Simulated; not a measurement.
Reactions of C2H6BrFSi, SMILES `CC(F)([SiH3])Br`.

Isolated molecules relaxed with PBE0-D4/def2-TZVP; ΔE leaves out vibrations. CCSD(T)/CBS is the MP2 limit (def2-TZVPP, def2-QZVPP) plus CCSD(T) − MP2 in def2-TZVPP, frozen cores. This one scheme is used for every species. Double bonds are as drawn, so ΔE can hold a change between cis and trans. Functionals use def2-TZVPP. def2 core potentials past Kr. For Br, Sn, W outer-core shells are correlated without core-valence functions, which leaves a few kJ/mol of doubt a bond. Scalar relativity is left out up to krypton. One conformer a species, not always the lowest.

```
                                                                                              reaction  CCSD(T)/CBS(def2) (eV)
                                                 `CC(F)([SiH3])Br` + `O=CO` → `O=CO[SiH3]` + `CC(F)Br`                   -1.02
                  `CC(F)([SiH3])Br` + `[NH2][Al]([NH2])[OH]` → `[NH2][Al]([NH2])[O][SiH3]` + `CC(F)Br`                   -1.37
`CC(F)([SiH3])Br` + `[OH][W]([OH])([OH])([OH])=[S]` → `C[O][W]([OH])([OH])([OH])=[S]` + `FC([SiH3])Br`                       ?
                                                 `CC(F)([SiH3])Br` + `OBS` → `CB(O)S` + `FC([SiH3])Br`                       ?
                                             `CC(F)([SiH3])Br` + `N=CCF` → `FC/C=N\[SiH3]` + `CC(F)Br`                   -0.44
                                                   `CC(F)([SiH3])Br` + `NBO` → `OBN[SiH3]` + `CC(F)Br`                   -0.67
                                         `CC(F)([SiH3])Br` + `CC(=N)O` → `C/C(O)=N\[SiH3]` + `CC(F)Br`                   -0.65
                            `CC(F)([SiH3])Br` + `[NH2][SnH2][OH]` → `[OH][SnH2][NH][SiH3]` + `CC(F)Br`                   -0.88
```

(1) Fill in the missing values. (Best estimate.)

Largest T1 diagnostic: 0.022, for `[OH][W]([OH])([OH])([OH])=[S]`.

Answers

(1) Computed: `CC(F)([SiH3])Br` + `[OH][W]([OH])([OH])([OH])=[S]` → `C[O][W]([OH])([OH])([OH])=[S]` + `FC([SiH3])Br`: +0.59 eV; `CC(F)([SiH3])Br` + `OBS` → `CB(O)S` + `FC([SiH3])Br`: -0.27 eV.

Wall-clock times of runs on species here (5 to 13 atoms): PBE0-D4/def2-TZVPP single point (19 runs), 0.85 to 8.5 s each on 2 to 4 threads, plus one NVIDIA H100 GPU for 2 of the runs; PBE0-D4/def2-TZVP vibrational analysis (14 runs), 20 s to 2.8 min each on 2 to 4 threads, plus one NVIDIA H100 GPU for 2 of the runs. They ran on various AMD EPYC, Arm Neoverse and Intel Xeon processors (where recorded). Some hosts and some GPUs were shared, so the times are rough. The program was a development build.
